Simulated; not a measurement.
Basis-set extrapolation for C₆H₈N₂ (`Cc1nccnc1C`) (PBE0-D4/def2-TZVP geometry, frozen core). Multiplicity 1, RHF reference.

|  | def2-TZVPP | def2-QZVPP |
| --- | --- | --- |
| HF | -340.886404 | -340.901084 |
| MP2 correlation | -1.368204 | -1.456916 |
| CCSD(T) correlation | -1.468016 | not run |

Energies in hartree. Use E(X) = E(∞) + A·exp(−7.88·√X) for Hartree–Fock and E(X) = E(∞) + B·X^(−2.97) for correlation, with X = 3 and 4, and add CCSD(T) minus MP2 of the smaller set to the MP2 limit.

Question: What is the CCSD(T) energy at the basis-set limit?

Answer: HF limit: -340.901084 + (-0.014680) × 0.13774 = -340.90311. MP2 limit: -1.456916 + (-0.088712) × 0.74074 = -1.52263. Higher-order term: -1.468016 − (-1.368204) = -0.09981. Total: -342.52555 hartree, 4.66 eV below CCSD(T)/def2-TZVPP.

Wall times of runs on this molecule (16 atoms): PBE0-D4/def2-TZVPP single point, 6.5 s; CCSD(T)/def2-TZVPP single point, 24 s. They ran on one NVIDIA H100 GPU, with 2 threads of AMD EPYC 7R13. The hosts and some GPUs were shared, and the program was a development build.
